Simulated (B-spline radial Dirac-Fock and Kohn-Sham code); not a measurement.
# Scattering functions of Fm⁷⁸⁺

System: fermium as Fm⁷⁸⁺, 1s2 2s2 2p6 3s2 3p6 3d4.

Level of theory: Dirac-Fock densities; a radial atomic solver. f₀ is the Fourier transform of the spherical electron density, S the Waller-Hartree incoherent function, and s = sin θ/λ. The electron scattering factor follows from the Mott-Bethe formula f_e = 0.023934 Å⁻¹·(Z − f₀)/s².

```
s (Å⁻¹)      f₀       S  f_e (Å)
      0  22.000   0.000        –
   0.05  21.996   0.004  746.782
    0.1  21.983   0.017  186.727
   0.15  21.961   0.038   83.013
    0.2  21.931   0.067   46.713
   0.25  21.892   0.105   29.911
    0.3  21.845   0.151   20.784
   0.35  21.789   0.205   15.281
    0.4  21.725   0.267   11.709
   0.45  21.653   0.337    9.260
    0.5  21.573   0.414    7.508
    0.6  21.389   0.591    5.226
    0.7  21.174   0.796    3.850
    0.8  20.931   1.027    2.957
    0.9  20.660   1.282    2.344
      1  20.363   1.559    1.906
    1.1  20.042   1.856    1.582
    1.2  19.700   2.170    1.335
    1.4  18.957   2.840    0.990
    1.6  18.153   3.552    0.765
    1.8  17.305   4.286    0.611
      2  16.430   5.030    0.500
    2.5  14.231   6.846    0.328
      3  12.177   8.510    0.234
    3.5  10.403   9.971    0.175
      4   8.964  11.227    0.136
      5   7.013  13.214    0.089
      6   5.911  14.686    0.063
```

f₀ starts at the number of electrons, 22, and has fallen to half at s ≈ 3.33 Å⁻¹. The sum of ⟨r²⟩ over the electrons is 0.2351 bohr². For an ion f_e diverges as s goes to zero, because of the net charge.

Values without a named source are computed, but for edge energies of neutral atoms, which are taken from tables.
